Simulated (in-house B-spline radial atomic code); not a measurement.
RPA and G0W0 on r2SCAN: neutral copernicium

Configuration [Rn] 5f14 6d10 7s2, mean-field start r2SCAN. Computed with a B-spline radial code for spherical atoms: all electrons, scalar-relativistic (spin-free one-electron X2C), finite nucleus, each spin shell either full or empty, empty states to l = 9 with an (l + 1/2)⁻⁴ tail; G0W0 by contour deformation at full frequency.

Without the two-electron picture change, the correlation of inner shells comes somewhat too large for so heavy an element.

Command:
```bash
python run_gw.py task.json out
```
Settings (radii: box in bohr, nucleus in fm):
```
Z                        112
electrons                112
configuration            [Rn] 5f14 6d10 7s2
hamiltonian              x2c
method                   r2scan
lmax                     9
rms_radius               6.07159
spin_polarised           False
box_radius               40
intervals                71
ion_configuration        [Rn] 5f14 6d10 7s1
```

Run time, properties included: 7.6 s on 1 thread of Arm Neoverse V1, on a shared host.

Energies (hartree):

| term | value |
| --- | --- |
| mean-field total | -47024.02108 |
| Hartree-Fock functional on these orbitals | -47009.93371 |
| direct second order | -12.501 |
| second-order exchange | 2.9829 |
| SOSEX correction | 2.7991 |

Question: What is the RPA correlation energy, and what remains with SOSEX?

Answer: RPA gives -10.903 hartree (-2.65 eV per electron); RPA + SOSEX gives -8.1036, and the second-order doubles -9.5184 hartree (no singles). RPA lacks exchange-type terms and so overcorrelates at short range.

Quasi-particle levels (eV):

```csv
level,occupied,mean field,Σx - vxc,Σc,QP weight,G0W0
6d,yes,-8.377,-5.03,?,?,?
7s,yes,-9.551,-2.69,-1.36,0.899,-13.593
```

G0W0 = mean field + (Σx - vxc) + Σc, with Σc (partial-wave tail included) taken at the quasi-particle energy. Only the outer levels were computed. Levels of low weight are left out.

Question: Where does G0W0 put 6d?

Answer: At -13.051 eV, with Σc = 0.35 eV and a quasi-particle weight of 0.848.
